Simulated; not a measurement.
Values are calculated unless marked as measured or tabulated.
The table gives one normalised radial function P(r) = r R(r) of Rf2.5+ in [Rn] 5f14 7s1.5 (r in bohr). Level of theory: scalar-relativistic Kohn-Sham, BLYP, spin-unpolarised, spherical densities, point nucleus (a radial shooting solver on a logarithmic mesh with Libxc functionals).

| r | P |
|---|---|
| 0.00267 | 0.0000 |
| 0.003108 | 0.0000 |
| 0.003648 | 0.0000 |
| 0.004246 | 0.0000 |
| 0.004983 | 0.0000 |
| 0.005801 | 0.0000 |
| 0.006808 | 0.0001 |
| 0.007925 | 0.0001 |
| 0.009227 | 0.0002 |
| 0.01083 | 0.0004 |
| 0.0126 | 0.0007 |
| 0.01479 | 0.0013 |
| 0.01722 | 0.0022 |
| 0.02021 | 0.0037 |
| 0.02353 | 0.0062 |
| 0.02761 | 0.0105 |
| 0.03214 | 0.0170 |
| 0.03742 | 0.0271 |
| 0.04391 | 0.0435 |
| 0.05112 | 0.0668 |
| 0.05998 | 0.1024 |
| 0.06983 | 0.1492 |
| 0.08195 | 0.2146 |
| 0.0954 | 0.2919 |
| 0.112 | 0.3856 |
| 0.1303 | 0.4776 |
| 0.1517 | 0.5581 |
| 0.1781 | 0.6083 |
| 0.2073 | 0.5998 |
| 0.2432 | 0.5090 |
| 0.2832 | 0.3344 |
| 0.3323 | 0.0648 |
| 0.3869 | -0.2458 |
| 0.454 | -0.5821 |
| 0.5285 | -0.8581 |
| 0.6153 | -1.0473 |
| 0.722 | -1.1281 |
| 0.8406 | -1.0969 |
| 0.9864 | -0.9778 |
| 1.148 | -0.8168 |
| 1.348 | -0.6314 |
| 1.569 | -0.4643 |
| 1.841 | -0.3141 |
| 2.143 | -0.2023 |
| 2.495 | -0.1209 |
| 2.928 | -0.0640 |
| 3.409 | -0.0314 |
| 4 | -0.0130 |
| 4.657 | -0.0048 |
| 5.465 | -0.0014 |
| 6.362 | -0.0003 |
| 7.466 | -0.0001 |
| 8.691 | 0.0000 |

Which n and l does it have? It may be an empty orbital.

Answer. n = 5, l = 3: the number of nodes gives n - l - 1 = 1, the rise at small r (about r^(l+1), flatter next to the nucleus through relativity) gives l, and the extent must fit the shell. The curve is that of 5f. 5f: eigenvalue -40.700 eV, 1 radial node at r = 0.344 bohr, <r> = 0.936 bohr, 90 % of the charge inside 1.47 bohr.

Cost: the run behind this needed 0.25 s of wall time on one thread (processor not recorded).
